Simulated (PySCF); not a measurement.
## Finite-field polarisability of Si⁺ (silicon, charge +1)

[Ne] 3s2 3p1, 2P determinant. Computed with PySCF 2.14 in dyall-acv3z (19s12p6d4f, 113 functions), with no relativity, point nucleus. Frozen: [Ne]. Energy changes in a uniform field (μhartree):

| axis | F (au) | HF | MP2 | CCSD | CCSD(T) |
| --- | --- | --- | --- | --- | --- |
| x | 0.0032 | -98.041 | -95.104 | -93.872 | -93.789 |
| x | 0.0064 | -392.236 | -380.498 | -375.564 | -375.233 |
| y | 0.0031 | -97.757 | -95.251 | -93.408 | -93.362 |
| y | 0.0062 | -391.310 | -381.290 | -373.910 | -373.722 |

By symmetry the remaining axis equals x.

**Question.** Derive α along x at CCSD(T) from the two fields.

**Answer.** With ΔE = −αF²/2 − γF⁴/24, α = −(16 ΔE(F) − ΔE(2F))/(6F²) = 18.32 bohr³.

**Question.** And the mean polarisability at each level?

**Answer.** The components xx, yy, zz at CCSD(T) are 18.32, 19.43, 18.32, the third axis being equal by symmetry to one of the two computed. Means: HF 19.55, MP2 18.99, CCSD 18.70, CCSD(T) 18.69 bohr³.
